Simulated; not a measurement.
Reactions of BGeH9Si2 (`[BH2][GeH2][SiH2][SiH3]`).

Program: an electronic-structure code. Geometries: PBE0-D4/def2-TZVP. ΔE: electronic, gas phase. CCSD(T)/CBS is the MP2 limit (def2-TZVPP, def2-QZVPP) plus CCSD(T) − MP2 in def2-TZVPP, frozen cores. This one scheme is used for every species. Functionals use def2-TZVPP. Elements past krypton have def2 core potentials. For Ge, Te outer-core shells are correlated without core-valence functions, which leaves a few kJ/mol of doubt a bond. Scalar relativity is left out up to krypton. Each species was taken in one conformer, which may not be the lowest.

| reaction | PBE0-D4 (kJ/mol) | MP2/CBS(def2) (kJ/mol) | HF/CBS(def2) (kJ/mol) |
| --- | --- | --- | --- |
| `[BH2][GeH2][SiH2][SiH3]` + `C[O][GeH]([OH])[Cl]` → `C[O][GeH]([Cl])[O][SiH3]` + `[BH2][GeH2][SiH3]` | -75 | -99 | -122 |
| `[BH2][GeH2][SiH2][SiH3]` + `O[SiH2][GeH3]` → `BO[SiH2][GeH3]` + `[SiH3][SiH2][GeH3]` | -142 | -144 | -162 |
| `[BH2][GeH2][SiH2][SiH3]` + `[OH][GeH2][OH]` → `[OH][GeH2][SiH2][SiH3]` + `[BH2][GeH2][OH]` | 33 | 39 | 26 |
| `[BH2][GeH2][SiH2][SiH3]` + `C[Te][SiH2][SiH3]` → `[SiH3][SiH2][GeH2][SiH2][SiH3]` + `B[Te]C` | -60 | -54 | -37 |
| `[BH2][GeH2][SiH2][SiH3]` + `O[SiH2][GeH2][F]` → `BO[SiH2][GeH2][F]` + `[SiH3][SiH2][GeH3]` | -135 | -138 | -166 |
| `[BH2][GeH2][SiH2][SiH3]` + `BO` → `BOB` + `[SiH3][SiH2][GeH3]` | -106 | -113 | -142 |
| `[BH2][GeH2][SiH2][SiH3]` + PH₃ → `[SiH3]P` + `[BH2][GeH2][SiH3]` | -7 | -15 | -18 |
| `[BH2][GeH2][SiH2][SiH3]` + `C=C(O)S` → `[BH2][GeH2][OH]` + `C=C(S)[SiH2][SiH3]` | -31 | -59 | -66 |
| `[BH2][GeH2][SiH2][SiH3]` + HCl → `[BH2][GeH2][Cl]` + disilane | -36 | -41 | -80 |
| `[BH2][GeH2][SiH2][SiH3]` + `COCN` → `BNCOC` + `[SiH3][SiH2][GeH3]` | -149 | -150 | -159 |

Task: Give the CCSD(T)/CBS values in the same order. (Estimate.)

Result: the program gave: -93, -143, 35, -56, -137, -111, -11, -50, -39, -148 kJ/mol.

Largest T1 diagnostic: 0.015, for `B[Te]C`.

Wall times of runs on species here (2 to 17 atoms): PBE0-D4/def2-TZVPP single point (26 runs), 0.2 to 7 s each on 2 to 4 threads, plus one NVIDIA H100 GPU for 2 of the runs; PBE0-D4/def2-TZVP vibrational analysis (16 runs), 1.5 s to 3.4 min each on 2 to 4 threads. They ran on various AMD EPYC, Arm Neoverse and Intel Xeon processors (where recorded). Some hosts and some GPUs were shared with other jobs. The program was a development build.
